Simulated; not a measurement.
Results at the PBE0-D4/def2-TZVP geometry: HOMO–LUMO gap (ωB97M-V/def2-TZVPP) 9.40 eV; size of the dipole moment (PBE/def2-TZVPP) 1.18 D; HOMO energy (ωB97M-V/def2-TZVPP) -8.81 eV.

Which molecule gave them?
A. `O=C1C[SiH]1O`
B. `CC1B[SiH2]1`
C. `C[S][GeH2][SiH3]`
D. `OC[O][Zn][Br]`

B. The others give `OC[O][Zn][Br]`: 10.85, 3.41, -10.00; `O=C1C[SiH]1O`: 9.21, 2.20, -8.53; `C[S][GeH2][SiH3]`: 10.27, 1.35, -8.77.

Wall-clock times of runs on species here: PBE0-D4/def2-TZVP vibrational analysis (3 runs), 2.9 to 3.6 min each. They ran on 2 to 4 threads of Arm Neoverse V1. Shared hosts; development build.
